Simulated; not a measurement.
Calculated with an electronic-structure code (gas phase, PBE0-D4/def2-TZVP geometries, no zero-point term in ΔE). CCSD(T)/CBS is the MP2 limit (def2-TZVPP, def2-QZVPP) plus CCSD(T) − MP2 in def2-TZVPP, frozen cores. This one scheme is used for every species. Functionals use def2-TZVPP. HSE06 is defined as in plane-wave codes. For Ge outer-core shells are correlated without core-valence functions, which leaves a few kJ/mol of doubt a bond. Scalar relativity is left out up to krypton. Each species was taken in one conformer, which may not be the lowest. Close contacts that the SMILES don't draw, and that count in the energies: S···Al 2.50 Å in `[CH3][AlH][CH2]S`.

Consider the ligand exchange at the Al–C bond: `[CH3][AlH][CH2]S` + `[SH][GeH3]` → `[CH3][AlH][S][GeH3]` + CH₃SH.

```csv
level,ΔE (kJ/mol),difference from CCSD(T)/CBS
LDA (SPW92),-95.2,17.5
revPBE-D4,-103.0,9.7
BLYP-D4,-107.8,4.9
PBE,-101.4,11.3
BLYP,-106.0,6.7
r2SCAN,-105.5,7.2
HSE06,-106.7,6.0
CCSD/def2-SVP,-114.6,-1.9
CCSD(T)/def2-TZVPP,-110.3,2.4
SCS-MP2/def2-QZVPP,-115.4,-2.7
CCSD(T)/CBS,-112.7,0
```

Largest T1 diagnostic among the species: 0.011.

Leaving LDA and LC-ωPBE aside and taking each functional with its dispersion term where it has one, the values, not all of them listed here, spread over 16.3 kJ/mol, from BHLYP-D4 to PBE-D4. LDA lies +6.3 kJ/mol from PBE without D4. From BLYP to BHLYP (50 % exact exchange), in def2-TZVPP and without D4, ΔE moves by −10.1 kJ/mol.

CCSD(T)/CBS has its own doubt, a few kJ/mol and more with outer-core shells, so smaller differences from it don't rank the levels.

Wall-clock times of runs on species here (6 to 11 atoms): BLYP-D4/def2-TZVPP single point (4 runs), 0.3 to 3.5 s each on 2 to 4 threads; CCSD(T)/def2-SVP single point (4 runs), 0.2 to 6.5 s each on 2 to 4 threads; CCSD(T)/def2-QZVPP single point, 14 s on 4 threads; CCSD(T)/def2-TZVPP single point (4 runs), 1.4 s to 8 min each on 2 to 4 threads. They ran on various Arm Neoverse and Intel Xeon processors (where recorded). Some hosts were shared with other jobs. The program was a development build.
